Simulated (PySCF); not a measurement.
NICS in rings of unrelated molecules.

Probes without a nucleus sit at each ring's centroid and 1 Å off its mean plane on both sides; NICS is minus the shielding there, NICSzz its component along the normal. Level: GIAO PBE0/pcSseg-1 (PySCF, non-relativistic, gas phase) on the GFN2-xTB geometries, one conformer each. Atom numbers follow the mapped SMILES.

Task: Order these rings by mean NICS(1)zz, lowest (most negative) first (ppm).
A. ring C4–C9–C10 in `[CH3:1]/[N:2]=[CH:3]/[C:4]1([Si@H:5]([F:6])[NH:7][SiH3:8])[CH2:9][CH2:10]1`
B. ring C6–C7–C8 in `[CH3:1][C@H:2]([NH:3][SiH2:4][SH:5])[CH:6]1[CH2:7][CH2:8]1`
C. ring C2–C3–C4–C5–C8 in `[CH3:1][C:2]1=[CH:3][CH:4]=[C:5]([O:6][SiH3:7])/[C:8]1=[CH:9]/[Cl:10]`
D. ring C3–C4–C5–C7–C9 in `[CH3:1][CH2:2][CH:3]1[CH2:4][C@@H:5]([F:6])[C@H:7]([F:8])[CH2:9]1`
E. ring C2–C4–C5–C6–C7–C9 in `[CH3:1][C@@:2]1([F:3])[CH2:4][CH2:5][CH2:6][C@H:7]([F:8])[CH2:9]1`
F. ring C4–C5–C6–C7–C8–C10 in `[CH3:1][O:2][SiH2:3][c:4]1[cH:5][cH:6][cH:7][c:8]([Cl:9])[cH:10]1`

Result: F (-27.3), A (-24.7), B (-22.1), D (-1.3), E (0.7), C (3.5).

```json
{"SMILES": "CO[SiH2]c1cccc(Cl)c1", "ring": "6-membered carbocycle; formal bonds all aromatic", "NICS(0)": "-8.5", "NICS(1)": "-11.1", "NICS(1)zz": "-27.3", "HOMA": "1.00", "rms pucker (Å)": "0.00", "ring atoms with four or more neighbours": "0"}
{"SMILES": "C/N=C/C1([Si@H](F)N[SiH3])CC1", "ring": "3-membered carbocycle; formal bonds all single", "NICS(0)": "-45.4", "NICS(1)": "-8.3", "NICS(1)zz": "-24.7", "HOMA": "–", "rms pucker (Å)": "0.00", "ring atoms with four or more neighbours": "3"}
{"SMILES": "C[C@H](N[SiH2]S)C1CC1", "ring": "3-membered carbocycle; formal bonds all single", "NICS(0)": "-42.9", "NICS(1)": "-8.6", "NICS(1)zz": "-22.1", "HOMA": "–", "rms pucker (Å)": "0.00", "ring atoms with four or more neighbours": "3"}
{"SMILES": "CCC1C[C@@H](F)[C@H](F)C1", "ring": "5-membered carbocycle; formal bonds all single", "NICS(0)": "-3.5", "NICS(1)": "-3.5", "NICS(1)zz": "-1.3", "HOMA": "–", "rms pucker (Å)": "0.17", "ring atoms with four or more neighbours": "5"}
{"SMILES": "C[C@@]1(F)CCC[C@H](F)C1", "ring": "6-membered carbocycle; formal bonds all single", "NICS(0)": "-5.1", "NICS(1)": "-3.5", "NICS(1)zz": "0.7", "HOMA": "–", "rms pucker (Å)": "0.23", "ring atoms with four or more neighbours": "6"}
{"SMILES": "CC1=CC=C(O[SiH3])/C1=C/Cl", "ring": "5-membered carbocycle; formal bonds 2 double, 3 single", "NICS(0)": "0.7", "NICS(1)": "-1.7", "NICS(1)zz": "3.5", "HOMA": "-0.10", "rms pucker (Å)": "0.00", "ring atoms with four or more neighbours": "0"}
```

NICS(0) gives another order. The isotropic NICS(1) gives another order. HOMA uses Krygowski's 1993 parameters; it is left out where a ring has a four-coordinate atom, a triple bond, no multiple bond or a kind of bond without parameters. NICS(1) and NICS(1)zz are means over the two faces.

Run times: 6 timed runs behind this (PBE0/pcSseg-1 NMR shielding; inputs of 19 to 23 atoms) took 43 s to 2.2 min of wall time each (median 77 s), on one thread of various Arm Neoverse processors. The hosts were shared, so the times are rough.
